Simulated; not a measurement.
Worked example: the enthalpy of CBrF3 + C3H6O → C2H3F3 + C2H3BrO

Species: CBrF3 (bromofluoroform) `FC(F)(F)Br`, singlet; C3H6O (acetone) `CC(C)=O`, singlet; C2H3F3 (1,1,1-trifluoroethane) `CC(F)(F)F`, singlet; C2H3BrO (acetyl bromide) `CC(=O)Br`, singlet. The partners trade Br for CH3; both sit on C, so the bond types are kept.

Shapes, held fixed at every level: PBE0-D4/def2-TZVP. Programs: an electronic-structure code. The zero-point and thermal terms to 298 K, harmonic and unscaled (PBE0-D4/def2-TZVP), stand in the table.

At MP2/def2-SVP; 1 Eh = 2625.50 kJ/mol:

```
species   energy (Eh)  H(298 K) − E (kJ/mol)  tabulated ΔfH (kJ/mol)
  CBrF3  -2908.916451                   52.7                  -652.2
  C3H6O   -192.416726                  236.2                  -216.1
 C2H3F3   -376.348656                  153.0                  -744.6
C2H3BrO  -2725.016901                  138.2                  -190.4
```

**Question.** Work out the reaction enthalpy at 298 K from the calculation and from the table of heats.

**Answer.** 
1. Electronic: (-376.348656) + (-2725.016901) − [(-2908.916451) + (-192.416726)] = -0.032380 Eh = -85.0 kJ/mol.
2. Zero-point and thermal: (153.0) + (138.2) − [(52.7) + (236.2)] = +2.3 kJ/mol.
3. Computed ΔH = -82.7 kJ/mol.
4. From the heats of formation (Active Thermochemical Tables, CRC Handbook of Chemistry and Physics): (-744.6) + (-190.4) − [(-652.2) + (-216.1)] = -66.7 kJ/mol.
5. Computed less tabulated: -16.0 kJ/mol. Tabulated heats carry uncertainties of their own.

Relativity is left out for Br. Outer-core shells of Br are correlated, in sets that cover them unevenly.

Run times: 8 timed runs behind this (inputs of 5 to 10 atoms) needed 1.6 s to 2.3 min of wall time each (median 15 s), on 2 to 4 threads of Arm Neoverse V2 or Intel Xeon Platinum 8375C (where recorded). Some hosts were shared with other jobs. The program was a development build.
